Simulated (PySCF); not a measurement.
Predicted microwave data (PBE0-D3(BJ)/def2-SVP geometry optimisation, gas phase (PySCF 2.14.0)) for one isomer of C3H8BFO:

```
Rotational constants : A = 4280, B = 3103, C = 1969 MHz
Dipole components    : |μa| = 1.73 D, |μb| = 0.52 D, |μc| = 0.88 D
Inertial defect      : -24.29 u·Å²
κ                    : -0.02
```

**Question.** Which candidate fits, each taken in the one conformer that was computed?
A. `[BH2:1][O:2][C@H:3]([CH3:4])[CH2:5][F:6]` with H–B1–O2–C3 0° and 180°, B1–O2–C3–C4 -115°, O2–C3–C5–F6 -179°
B. `[BH2:1][O:2][C@@H:3]([F:4])[CH2:5][CH3:6]` with H–B1–O2–C3 180° and 1°, B1–O2–C3–F4 111°, O2–C3–C5–C6 64°
C. `[BH2:1][O:2][C:3]([CH3:4])([CH3:5])[F:6]` with H–B1–O2–C3 0° and 180°, B1–O2–C3–C4 -65°

**Answer.** B. It is BO[C@@H](F)CC, an asymmetric top, point group C1. The candidates at the same level (rigid rotor, commonest isotopes):

```
       SMILES  A (MHz)  B (MHz)  C (MHz)  μa (D)  μb (D)  μc (D)  Δ (u·Å²)  point group                        rotor
BO[C@@H](F)CC     4280     3103     1969    1.73    0.52    0.88    -24.29           C1               asymmetric top
 BO[C@H](C)CF     6449     2210     1816    0.08    0.33    0.02    -28.65           C1               asymmetric top
   BOC(C)(C)F     4736     2948     2884    0.45    0.04    2.25   -102.91           Cs  near-prolate asymmetric top
```

`BOC(C)(C)F` has C 46 % too high; `BO[C@H](C)CF` has A 51 % too high. No structure here is proved a minimum.

Cost: 3 timed runs behind this (PBE0-D3(BJ)/def2-SVP geometry optimisation; inputs of 14 atoms) took 35 s to 2 min of wall time each, on one thread of Arm Neoverse V1 (where recorded). Some hosts were shared with other jobs.
